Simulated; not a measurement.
The rutherfordium ion Rf2+ inside a hard spherical wall (all orbitals vanish at R), configuration held at [Rn] 5f14 7s2 and not refilled when levels cross. Method: scalar-relativistic Kohn-Sham, PBE, spin-unpolarised, spherical densities, point nucleus; computed with a radial shooting solver on a logarithmic mesh with Libxc functionals. Eigenvalues in eV, with the zero of energy where the potential of the charges vanishes at infinity; a dash marks a level that is unbound or too diffuse for the functional's potential to be trusted. A positive occupied level is held by the wall or, in an anion where self-interaction has pushed it up, behind a barrier. The pressure on the wall is -dE/dV.

| R (bohr) | E (hartree) | kinetic (hartree) | e(6s) | e(6p) | e(5f) | e(7s) | e(6d, empty) | e(7p, empty) | pressure (GPa) |
|---|---|---|---|---|---|---|---|---|---|
| free | -38524.0821 | 48610.700 | -96.505 | -51.850 | -36.245 | -20.356 | -18.209 | -12.711 | 0 |
| 20 | -38524.0821 | 48610.700 | -96.505 | -51.850 | -36.245 | -20.356 | -18.209 | -12.711 | < 0.0001 |
| 15 | -38524.0821 | 48610.700 | -96.505 | -51.850 | -36.245 | -20.356 | -18.209 | -12.711 | < 0.0001 |
| 8 | -38524.0819 | 48610.705 | -96.492 | -51.837 | -36.231 | -20.344 | -18.196 | -12.621 | 0.0199 |
| 3.5 | -38523.3580 | 48614.984 | -91.347 | -47.027 | -30.910 | -8.708 | -11.391 | 9.975 | 240 |
| 2 | -38507.5845 | 48684.818 | -53.346 | -0.946 | 10.705 | 127.60 | 58.435 | 191.64 | 24700 |
| 1.5 | -38456.2528 | 48880.070 | 35.144 | 117.68 | 87.076 | 414.74 | 215.99 | 529.40 | 222000 |

Time and hardware: 7 timed runs behind this needed 0.18 to 0.26 s of wall time each (median 0.21 s), on one thread (processor not recorded).
